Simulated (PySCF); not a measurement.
From one molecule to another.

First species: C5H9F3OP2.
SMILES: `O=[PH]1CCP(C(F)(F)F)CC1`

Second species: C₅H₁₁F₂NSi.
Geometry (GFN2-xTB, Å), atoms numbered from 1 in this order:
```
atom  x, y, z in Å
C1    -2.2075    0.8754    0.7148
C2    -1.5300   -0.3236    0.1283
C3    -0.2239   -0.5599    0.0734
C4     0.8826    0.3253    0.5594
N5     1.9450    0.3792   -0.4164
Si6    3.6193    0.3872   -0.0365
C7    -2.4866   -1.3571   -0.4080
F8    -3.3305   -1.7927    0.5662
F9    -3.2890   -0.8339   -1.3743
H10   -2.5789    0.6380    1.7118
H11   -3.0614    1.1520    0.0985
H12   -1.5320    1.7214    0.7882
H13    0.1333   -1.4768   -0.3781
H14    0.5084    1.3270    0.8057
H15    1.2943   -0.1066    1.4768
H16    1.6352    0.7915   -1.2826
H17    4.0692    1.5668    0.7204
H18    3.8547   -0.8038    0.7826
H19    4.2798    0.3409   -1.3372
H20   -1.9874   -2.2398   -0.8348
```

Levels: PBE0/pcSseg-1 for HOMO energy, LUMO energy and HOMO–LUMO gap. Geometries: GFN2-xTB. Each structure is a single optimised conformer of the isolated species, non-relativistic unless stated; the electronic structure was computed with PySCF and density fitting.

Dipoles, sizes and rotational constants follow the conformer. The torsions of the flexible species, by atom-mapped SMILES:
- `[CH3:1]/[C:2](=[CH:3]\[CH2:4][NH:5][SiH3:6])[CH:7]([F:8])[F:9]`: C2–C3–C4–N5 -136°, C3–C4–N5–Si6 -141°, C1–C2–C7–F8 -58°

The conformers of `O=[PH]1CCP(C(F)(F)F)CC1` aren't listed.

Values for the first species:

| Property | Result |
| --- | --- |
| HOMO energy | -7.75 eV |
| LUMO energy | -0.08 eV |
| HOMO–LUMO gap | 7.67 eV |

(1) Estimate the same properties for the second species, and the change in each.

## Answers

(1) 
```
     property     first    second  second less first
  HOMO energy  -7.75 eV  -6.97 eV           +0.78 eV
  LUMO energy  -0.08 eV  -0.31 eV           -0.23 eV
HOMO–LUMO gap   7.67 eV   6.66 eV           -1.01 eV
```

Of two timed runs behind this (PBE0/pcSseg-1 NMR shielding; inputs of 20 atoms), the shorter needed 73 s of wall time and the longer 2.1 min, on one thread of Arm Neoverse V1 or Intel Xeon at 2.5 GHz. The hosts were shared with other jobs.
